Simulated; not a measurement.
Reactions of `ClB[TeH]`.

Calculated with an electronic-structure code (gas phase, PBE0-D4/def2-TZVP geometries, no zero-point term in ΔE). CCSD(T)/CBS is the MP2 limit (def2-TZVPP, def2-QZVPP) plus CCSD(T) − MP2 in def2-TZVPP, frozen cores. This one scheme is used for every species. DFT in def2-TZVPP. def2 core potentials past Kr. For I, Se, Te outer-core shells are correlated without core-valence functions, which leaves a few kJ/mol of doubt a bond. Scalar relativity is left out up to krypton. One conformer a species, not always the lowest.

```
                                                reaction  CCSD/CBS(def2) (kJ/mol)  B2PLYP (kJ/mol)  CCSD(T)/CBS(def2) (kJ/mol)
   `ClB[TeH]` + `OCN[SiH2]O` → `O[SiH2][TeH]` + `OCNBCl`                      -67              -67                         -64
                    `ClB[TeH]` + `OCS` → `SCOBCl` + H₂Te                      -86              -92                         -83
`ClB[TeH]` + `C[CH2][AlH2]` → `C[CH2][AlH][TeH]` + `BCl`                      -75              -69                         -72
                     `ClB[TeH]` + BH₃ → `B[TeH]` + `BCl`                      -21              -23                         -21
     `ClB[TeH]` + `ClC1=CCO1` → `[TeH]C1=CCO1` + `ClBCl`                      -51              -49                         -50
       `ClB[TeH]` + `BB(C)CCl` → `BB(C)BCl` + `ClC[TeH]`                      117              118                         118
       `ClB[TeH]` + `O=C[SeH]` → `O=C[TeH]` + `ClB[SeH]`                      -14              -13                         -14
               `ClB[TeH]` + `CBN` → `CB(N)[TeH]` + `BCl`                       12               18                          13
         `ClB[TeH]` + `NB(O)CO` → `OCBCl` + `NB(O)[TeH]`                       14               15                          15
                   `ClB[TeH]` + `CI` → `[TeH]CI` + `BCl`                      105              109                         106
```

Largest T1 diagnostic: 0.016, for `O=C[TeH]`.

Wall-clock times of runs on species here (3 to 12 atoms): PBE0-D4/def2-TZVPP single point (28 runs), 0.25 to 19 s each; MP2/def2-QZVPP single point (22 runs), 6.5 to 69 s each; PBE0-D4/def2-TZVP relaxation (28 runs), 1.4 s to 2.3 min each; PBE0-D4/def2-TZVP vibrational analysis (23 runs), 1.5 s to 7.9 min each. They ran on 2 to 4 threads of various AMD EPYC, Arm Neoverse and Intel Xeon processors (where recorded). Some hosts were shared, and the program was a development build.
